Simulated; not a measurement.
Species: the radon ion Rn55+. Configuration: [Ar] 3d10 4s2 4p1. Calculated with a radial shooting solver on a logarithmic mesh with Libxc functionals: Dirac Kohn-Sham, relativistic LDA (MacDonald-Vosko exchange, VWN5 correlation), spin-unpolarised, spherical densities, finite nucleus; open shells fill j = l - 1/2 first; Fermi nuclear charge, rms radius 5.6915 fm.

Normalised radial functions P(r) = r R(r) (large component), r in bohr:

| r | 3p3/2 |
|---|---|
| 0.0007413 | 0.0054 |
| 0.0009349 | 0.0084 |
| 0.001188 | 0.0130 |
| 0.001511 | 0.0203 |
| 0.001921 | 0.0314 |
| 0.002422 | 0.0478 |
| 0.003079 | 0.0733 |
| 0.003914 | 0.1114 |
| 0.004976 | 0.1678 |
| 0.006275 | 0.2462 |
| 0.007978 | 0.3603 |
| 0.01014 | 0.5163 |
| 0.01289 | 0.7197 |
| 0.01626 | 0.9590 |
| 0.02067 | 1.2315 |
| 0.02628 | 1.4821 |
| 0.0334 | 1.6258 |
| 0.04212 | 1.5507 |
| 0.05355 | 1.1316 |
| 0.06808 | 0.3072 |
| 0.08654 | -0.8232 |
| 0.1091 | -1.9153 |
| 0.1387 | -2.6212 |
| 0.1764 | -2.5926 |
| 0.2242 | -1.9089 |
| 0.2828 | -1.0457 |
| 0.3595 | -0.3862 |
| 0.457 | -0.0895 |
| 0.5809 | -0.0116 |
| 0.7326 | -0.0008 |
| 0.9314 | 0.0000 |

3p3/2: eigenvalue -6393.5 eV, 1 radial node at r = 0.0730 bohr, <r> = 0.166 bohr, 90 % of the charge inside 0.248 bohr.

Time and hardware: the run behind this took 0.09 s of wall time on one thread (processor not recorded).
